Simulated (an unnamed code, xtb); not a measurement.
## Two isomers of C9H7+

Structure X: `C#Cc1ccccc[cH+]1`, a singlet. Structure Y: `C#C[CH+]c1ccccc1`, a singlet. Both are isolated ions in the gas phase, relaxed with B3LYP-D3(BJ)/def2-SVP; the shapes shown needn't be the lowest conformers.

X (Å):

```xyz
16

C     1.4977    4.2550    2.2801
C     1.2378    3.1483    1.8521
C     0.9347    1.8534    1.3516
C     1.9023    0.8390    1.5664
C     1.8741   -0.5004    1.1923
C     0.8805   -1.2142    0.5003
C    -0.3358   -0.7419    0.0146
C    -0.8579    0.5602    0.1015
C    -0.3069    1.6967    0.6843
H     1.7282    5.2372    2.6599
H     2.7967    1.1642    2.1043
H     2.7554   -1.0813    1.4801
H     1.0923   -2.2725    0.3227
H    -0.9663   -1.4732   -0.4994
H    -1.8416    0.7033   -0.3555
H    -0.9131    2.6044    0.6229
```

Y (Å):

```xyz
16

C     0.3682   -0.9618   -2.6452
C     0.7789   -0.9736   -1.4956
C     1.3024   -1.0163   -0.2075
C     0.6720   -0.5521    0.9535
C    -0.6339    0.0385    0.9202
C    -1.2152    0.4812    2.0905
C    -0.5182    0.3484    3.3099
C     0.7647   -0.2278    3.3681
C     1.3604   -0.6760    2.2048
H     0.0035   -0.9503   -3.6615
H     2.3033   -1.4574   -0.1073
H    -1.1546    0.1311   -0.0349
H    -2.2087    0.9326    2.0789
H    -0.9867    0.7020    4.2323
H     1.2804   -0.3176    4.3256
H     2.3554   -1.1267    2.2255
```

Question: Which of the two would you expect CCSD(T)/def2-SVP + ΔMP2/def2-TZVPP electronic energies to favour?

Answer: Too close to call at this level: CCSD(T)/def2-SVP + ΔMP2/def2-TZVPP gives E(Y) − E(X) = +0.95 kcal/mol.

How the difference moves with the method:

```tsv
level	geometry	E(Y) − E(X) (kcal/mol)	departure from the last row (kcal/mol)	job, with rough time for the two
GFN2-xTB	GFN2-xTB	+0.55	−0.40	optimisation
HF/STO-3G	GFN2-xTB	+1.13	+0.17	single point, 0.48 s
r2SCAN-D4/def2-SVP	GFN2-xTB	−0.51	−1.46	single point, 4.8 s
B3LYP-D3(BJ)/def2-SVP	B3LYP-D3(BJ)/def2-SVP	+0.75	−0.20	optimisation, 36 s
HF/def2-SVP	B3LYP-D3(BJ)/def2-SVP	−0.23	−1.19	part of the CCSD(T) run
MP2/def2-SVP	B3LYP-D3(BJ)/def2-SVP	+4.50	+3.54	part of the CCSD(T) run
CCSD(T)/def2-SVP	B3LYP-D3(BJ)/def2-SVP	+1.92	+0.96	single point
CCSD(T)/def2-SVP + ΔMP2/def2-TZVPP	B3LYP-D3(BJ)/def2-SVP	+0.95		single point, 2.6 min
```

As drawn, Y has 1 C–C in place of 1 C∷C (∷ is an aromatic bond). Structure X has a 7-membered ring (with an aromatic ring), Y a 6-membered ring (with an aromatic ring).

The largest departure from CCSD(T)/def2-SVP + ΔMP2/def2-TZVPP is that of MP2/def2-SVP, 3.54 kcal/mol. The last row adds to CCSD(T) the change of the MP2 difference between the two basis sets, here −0.96 kcal/mol.

With thermal terms from frequencies at re-optimised GFN2-xTB minima (ideal gas, soft modes damped towards free rotors, one conformer each, 298.15 K, 1 atm): the zero-point term adds −0.67 kcal/mol; ΔH is +0.32 and ΔG −0.15 kcal/mol.

The correlated steps freeze 9 core orbitals. Codes used: unnamed code, xtb 6.7.1; the last row on 4 threads of Arm Neoverse V1 on a shared host.

Wall time of the runs with 16 atoms in the input: unnamed code (10 runs), 0.24 to 62 s each. They ran on 4 threads of Arm Neoverse V1. Each time covers all that its run computed. The machines were shared with other jobs. The unnamed code was a development build.
